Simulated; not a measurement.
Program: an electronic-structure code.

input.yaml

```yaml
crystal:
  periodic: [false, false, false]
  atoms:
    - { symbol: W, position_ang: [0.145533, -0.210073, -0.015905] }
    - { symbol: H, position_ang: [0.077426, 0.371666, 1.569708] }
    - { symbol: F, position_ang: [1.950146, -0.350315, 0.340206] }
    - { symbol: F, position_ang: [0.241193, 1.711634, -0.005892] }
    - { symbol: F, position_ang: [-1.693612, -0.173242, 0.123186] }
    - { symbol: Cl, position_ang: [0.014886, -2.450968, 0.373061] }
    - { symbol: O, position_ang: [0.271027, 0.215178, -1.821837] }
    - { symbol: H, position_ang: [0.330701, 1.13852, -2.120029] }
basis:
  gaussian: { orbitals: def2-SVP }
hamiltonian:
  xc: pbe0
neb:
  order_check: false
  images: 9
  f_tol: 0.2
  max_iterations: 8
  final_atoms:
    - { symbol: H, position_ang: [1.37931939, 0.42729271, -1.23381214] }
    - { symbol: O, position_ang: [0.81689148, -0.37607622, -1.14240192] }
    - { symbol: Cl, position_ang: [-1.0117698, -2.85887899, -0.70873181] }
    - { symbol: F, position_ang: [-2.24855432, -0.42738045, 0.73636693] }
    - { symbol: F, position_ang: [-0.01944198, 0.70863507, 0.9690769] }
    - { symbol: F, position_ang: [1.81856772, 1.86049655, -0.38785094] }
    - { symbol: H, position_ang: [1.24115218, 1.65575659, 0.32693805] }
    - { symbol: W, position_ang: [-0.63886468, -0.73744525, -0.11708708] }
  initial_path: idpp
```

Run as:

```bash
$ dft run input.yaml --threads 4 --pin off --max-ram 5120MiB --backend cpu --events-out ev --progress --plain --runs-dir out
```

Task: Does this input run?

Result: The program refused the input.

```
Error: 6 input errors — fix all and re-run
  1. invalid value for `neb.final_atoms`: atom 0 is H but atom 0 of crystal.atoms is W — the final endpoint must list the same atoms in the same order
  2. invalid value for `neb.final_atoms`: atom 1 is O but atom 1 of crystal.atoms is H — the final endpoint must list the same atoms in the same order
  3. invalid value for `neb.final_atoms`: atom 2 is Cl but atom 2 of crystal.atoms is F — the final endpoint must list the same atoms in the same order
  4. invalid value for `neb.final_atoms`: atom 5 is F but atom 5 of crystal.atoms is Cl — the final endpoint must list the same atoms in the same order
  5. invalid value for `neb.final_atoms`: atom 6 is H but atom 6 of crystal.atoms is O — the final endpoint must list the same atoms in the same order
  6. invalid value for `neb.final_atoms`: atom 7 is W but atom 7 of crystal.atoms is H — the final endpoint must list the same atoms in the same order
```

Time and hardware: the PBE0/def2-SVP path search behind this (8 atoms in its input) lasted 0.02 s of wall time on 4 threads of AMD EPYC 9R45 (Zen 5). The host was shared, so the time is rough. The program was a development build.
